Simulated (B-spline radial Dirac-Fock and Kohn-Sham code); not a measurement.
The computed values come from a radial B-spline solver: Dirac-Fock energy differences between relaxed states, corrected for Breit and QED terms. Free neutral atoms.

Q: Order these X-ray lines by photon energy, lowest first.
A. Pa Lβ15
B. Fr Lγ2
C. Pa Lℓ
D. Lr Lα2
E. Fr Lβ2
F. Np Lβ5

A: C (11358.3 eV), E (14453.2 eV), A (15978.8 eV), D (17179.5 eV), F (17505.6 eV), B (17631.0 eV).
